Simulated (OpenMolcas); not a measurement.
## Pa3+: moving or changing the point charges

Pa3+ among 6 point charges of -1 e arranged as a tetragonal octahedron (D4h), 2.78 Å from the ion, with the axial distance 2.836 Å.
```
   2.7800    0.0000    0.0000  -1.00
   0.0000    2.7800    0.0000  -1.00
  -2.7800    0.0000    0.0000  -1.00
   0.0000   -2.7800    0.0000  -1.00
   0.0000    0.0000    2.8356  -1.00
   0.0000    0.0000   -2.8356  -1.00
```

```json
{"Program": "OpenMolcas 26.06", "Method": "SS-CASPT2, IPEA 0.25 Eh, imaginary shift 0.1 Eh (closed shells correlated: 6s 6p)", "Basis": "ANO-RCC-VDZP [8s7p5d3f1g]", "Scalar Hamiltonian": "DKH2, point nucleus", "Active space": "2 electrons in 7 orbitals (5f)", "State averaging": "2S+1 = 3 even, 21 roots; 2S+1 = 1 even, 28 roots kept (CI in the orbitals of an earlier block)", "Spin-orbit coupling": "state interaction with AMFI integrals over the reference wave functions"}
```

Runs around this geometry, states (labels of D4, the rotations of D4h). Energies in cm-1 above the lowest state or level, χT in cm3 K/mol.

```json
{"R (Å)": "2.78", "q (e)": "-0.5", "Ground state": "3E", "First state of that spin": "3A2 81", "First gap with spin-orbit (degeneracies)": "92 (1, 2)", "Width of lowest J": "394", "χT at 300 K": "1.654"}
{"R (Å)": "2.78", "q (e)": "-1", "Ground state": "3A2", "First state of that spin": "3E 30", "First gap with spin-orbit (degeneracies)": "160 (1, 2)", "Width of lowest J": "676", "χT at 300 K": "1.563"}
{"R (Å)": "2.95", "q (e)": "-1", "Ground state": "3E", "First state of that spin": "3A2 78", "First gap with spin-orbit (degeneracies)": "130 (1, 2)", "Width of lowest J": "559", "χT at 300 K": "1.603"}
{"R (Å)": "3.18", "q (e)": "-1", "Ground state": "3E", "First state of that spin": "3A2 39", "First gap with spin-orbit (degeneracies)": "80 (1, 2)", "Width of lowest J": "383", "χT at 300 K": "1.657"}
```

Taking the width of the lowest J multiplet as R^-n, n = -ln(383 / 676) / ln(3.18 / 2.78) = 4.2 between the shortest and longest distance.

Scaling the charges by -0.5 / -1 = 0.50 scales the width of the lowest J multiplet by 394 / 676 = 0.58; with fixed orbitals a first-order splitting would follow the charge.

The ground state changes within this set.

Roots that are degenerate in the reference are averaged as groups; the widest CASPT2 spread within a group is 140 cm-1 (the 3-fold group of multiplicity 1 near 4140 cm-1 above the lowest state of its run, R = 2.78, q = -0.5). Shifts and gaps below about the spread of the groups concerned are not significant. Over all roots computed the reference weight is 0.84 to 0.94 in R = 2.78 in q = -0.5, 0.86 to 0.94 in R = 2.78 in q = -1, 0.85 to 0.94 in R = 2.95 in q = -1, 0.85 to 0.94 in R = 3.18 in q = -1; the roots of lowest weight are the least certain, and an intruder state may touch them. Point charges carry no covalency, so the field is a model and not that of real ligands. A group larger than the point group allows holds several states that coincide in this model. No measured value stands beside these numbers.

Time and hardware: 4 timed runs behind this took 13 to 16 s of wall time each, on one thread of Arm Neoverse V1 or Intel Xeon Platinum 8488C (Sapphire Rapids), where recorded. Launch command: `OMP_NUM_THREADS=1 MOLCAS_MEM=2252 MOLCAS_PROJECT=a pymolcas a.inp > a.log`. Some hosts were shared with other jobs.
